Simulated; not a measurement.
Isolated molecules relaxed with PBE0-D4/def2-TZVP; ΔE leaves out vibrations. CCSD(T)/CBS is the MP2 limit (def2-TZVPP, def2-QZVPP) plus CCSD(T) − MP2 in def2-TZVPP, frozen cores. This one scheme is used for every species. Functionals use def2-TZVPP. B3LYP here is the variant with VWN-RPA as its local correlation; programs differ in this. HSE06 is defined as in plane-wave codes. One conformer a species, not always the lowest.

`C[B-](Cl)(Cl)[OH+][SiH3]` → `C[B-]([OH2+])(Cl)Cl` + `[SiH2]`  (silylene formation by 1,1-elimination)

```
             level  ΔE (eV)  difference from CCSD(T)/CBS
       LDA (SPW92)     3.45                         0.17
            PBE-D4     3.17                        -0.11
           BLYP-D4     3.11                        -0.17
         r2SCAN-D4     3.43                         0.15
            B97M-V     3.17                        -0.11
           PBE0-D4     3.30                         0.02
          B3LYP-D4     3.24                        -0.04
        r2SCANh-D4     3.45                         0.17
        r2SCAN0-D4     3.47                         0.19
          BHLYP-D4     3.41                         0.13
      CAM-B3LYP-D4     3.33                         0.05
           ωB97X-V     3.37                         0.09
           ωB97M-V     3.22                        -0.06
            B2PLYP     3.21                        -0.07
          PBE-QIDH     3.40                         0.12
               PBE     3.05                        -0.23
              BLYP     2.86                        -0.42
            r2SCAN     3.40                         0.12
              PBE0     3.19                        -0.09
             B3LYP     3.04                        -0.24
           r2SCANh     3.41                         0.13
           r2SCAN0     3.43                         0.15
             HSE06     3.19                        -0.09
             BHLYP     3.24                        -0.04
         CAM-B3LYP     3.22                        -0.06
           LC-ωPBE     3.37                         0.09
RPA@PBE/def2-TZVPP     3.04                        -0.24
       HF/def2-SVP     3.04                        -0.24
      MP2/def2-SVP     3.26                        -0.02
  CCSD(T)/def2-SVP     3.04                        -0.24
     HF/def2-TZVPP     3.16                        -0.12
    MP2/def2-TZVPP     3.43                         0.15
SCS-MP2/def2-TZVPP     3.33                         0.05
   CCSD/def2-TZVPP     3.17                        -0.11
     HF/def2-QZVPP     3.18                        -0.10
    MP2/def2-QZVPP     3.49                         0.21
SCS-MP2/def2-QZVPP     3.38                         0.10
      HF/CBS(def2)     3.18                        -0.10
     MP2/CBS(def2)     3.51                         0.23
    CCSD/CBS(def2)     3.25                        -0.03
       CCSD(T)/CBS     3.28                            0
```

Largest T1 diagnostic among the species: 0.014.

In def2-TZVPP, CCSD(T) changes the Hartree–Fock value by +0.05 eV (the triples alone add +0.03 eV) and MP2 changes it by +0.28 eV. From PBE to PBE0 (25 % exact exchange), in def2-TZVPP and without D4, ΔE moves by +0.15 eV.

CCSD(T)/CBS has its own doubt, a few kJ/mol and more with outer-core shells, so smaller differences from it don't rank the levels.

Wall-clock times of runs on species here (3 to 13 atoms): CCSD(T)/def2-QZVPP single point, 2.1 s on 2 threads; CCSD(T)/def2-TZVPP single point (3 runs), 0.35 s to 22 min each on 2 to 4 threads, plus one NVIDIA H100 GPU for one of the runs; CAM-B3LYP-D4/def2-TZVPP single point (3 runs), 0.3 to 11 s each on 2 to 4 threads; r2SCAN0-D4/def2-TZVPP single point (3 runs), 0.5 to 15 s each on 2 to 4 threads; B97M-V/def2-TZVPP single point (3 runs), 0.65 to 19 s each on 2 to 4 threads; PBE0-D4/def2-TZVP vibrational analysis (3 runs), 0.9 s to 6 min each on 2 to 4 threads, plus one NVIDIA H100 GPU for one of the runs. They ran on AMD EPYC 7R13 or Arm Neoverse V1 (where recorded). Some hosts and some GPUs were shared, so the times are rough. The program was a development build.
